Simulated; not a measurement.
Values are calculated unless marked as measured or tabulated.
All-electron atom: Cf22+ in [Xe] 4f14 5d8 (the NIST ground configuration).

Code: a radial shooting solver on a logarithmic mesh with Libxc functionals. Model: non-relativistic Kohn-Sham, LB94 model potential, spin-polarised, spherical densities, point nucleus; open shells are filled with parallel spins first (spin-orbit coupling, left out, can overturn this in heavy ions); relativity is left out, which matters for an element this heavy.

Energy parts (eV):
kinetic: 808028.19
electron-nucleus: -1876430.31
Hartree: 274004.98
(The LB94 potential has no energy functional, so no total or exchange-correlation energy is given.)

Orbitals (lengths in bohr, moments of r in powers of bohr; r(90%) holds 90 % of the orbital's charge):
| orbital | occ. | eigenvalue (eV) | r(90%) |
|---|---|---|---|
| 1s up | 1 | -115320.5 | 0.0274 |
| 1s down | 1 | -115320.5 | 0.0274 |
| 2s up | 1 | -20710.53 | 0.0984 |
| 2s down | 1 | -20710.19 | 0.0984 |
| 2p up | 3 | -20106.04 | 0.0873 |
| 2p down | 3 | -20105.86 | 0.0873 |
| 3s up | 1 | -5723.686 | 0.231 |
| 3s down | 1 | -5723.569 | 0.231 |
| 3p up | 3 | -5421.989 | 0.224 |
| 3p down | 3 | -5421.799 | 0.224 |
| 3d up | 5 | -4856.263 | 0.200 |
| 3d down | 5 | -4855.854 | 0.200 |
| 4s up | 1 | -1869.929 | 0.476 |
| 4s down | 1 | -1869.692 | 0.476 |
| 4p up | 3 | -1726.708 | 0.478 |
| 4p down | 3 | -1726.448 | 0.478 |
| 4d up | 5 | -1458.566 | 0.479 |
| 4d down | 5 | -1458.275 | 0.480 |
| 4f up | 7 | -1085.555 | 0.469 |
| 4f down | 7 | -1085.316 | 0.469 |
| 5s up | 1 | -778.0329 | 0.915 |
| 5s down | 1 | -776.9457 | 0.914 |
| 5p up | 3 | -717.7801 | 0.943 |
| 5p down | 3 | -716.6175 | 0.943 |
| 5d up | 5 | -609.1309 | 1.01 |
| 5d down | 3 | -607.8624 | 1.01 |

The highest occupied level is 5d down at -607.86 eV. The density falls to 0.001 e/bohr^3 at r = 1.69 bohr.

Timing: the calculation behind this needed 0.28 s of wall time on one thread (processor not recorded).
